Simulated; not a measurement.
Spin states of H2N (charge +1) ([NH2+]). Each multiplicity (1, 3) was relaxed separately from this start (or a copy with other small noise):

```xyz
3

N     -0.0013     0.4041     0.0111
H     -0.8406    -0.2187    -0.0004
H      0.8418    -0.1853    -0.0107
```

Charge 1. Energies are electronic, without zero-point terms. Only these multiplicities were tried. The multiplicity alone is fixed; the spatial state is the one that the search reached.

Results with r2SCAN/def2-TZVP (unrestricted):

```csv
state,ΔE (kcal/mol),<S²>,point group,bonding,Hessian
broken-symmetry M_S = 0 state,14.6,1.00,C2v,same bonds,minimum
triplet,0.0,2.01,C2v,same bonds,minimum
```

- broken-symmetry M_S = 0 state: Bond lengths (Å): N1–H2 1.036, N1–H3 1.036; angles (°): H2–N1–H3 149.7.
- triplet: Bonds (Å): N1–H2 1.035, N1–H3 1.035; angles (°): H2–N1–H3 153.2.

broken-symmetry M_S = 0 state: With <S²> = 1.00, this M_S = 0 solution mixes singlet and triplet and is not a pure singlet.
